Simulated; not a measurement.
Values are calculated unless marked as measured or tabulated.
Species: Am IV. Configuration: [Rn] 5f6. Code: a radial shooting solver on a logarithmic mesh with Libxc functionals. Model: Dirac Kohn-Sham, exchange-only PBE, spin-unpolarised, spherical densities, finite nucleus; open shells are shared between the two j in proportion to 2j + 1; Fermi nuclear charge, rms radius 5.9048 fm.

X-ray form factor f0, the Fourier transform of the density (f0(0) = 92):

sin(theta)/lambda (1/angstrom)  f0 (electrons)
0.05                                    91.073
0.1                                     88.473
0.15                                    84.666
0.2                                     80.220
0.25                                    75.627
0.3                                     71.217
0.4                                     63.474
0.5                                     57.155
0.6                                     51.881
0.8                                     43.410
1                                       36.941
1.25                                    30.702
1.5                                     25.722
2                                       18.661

The calculation behind this took 0.27 s of wall time on one thread (processor not recorded).
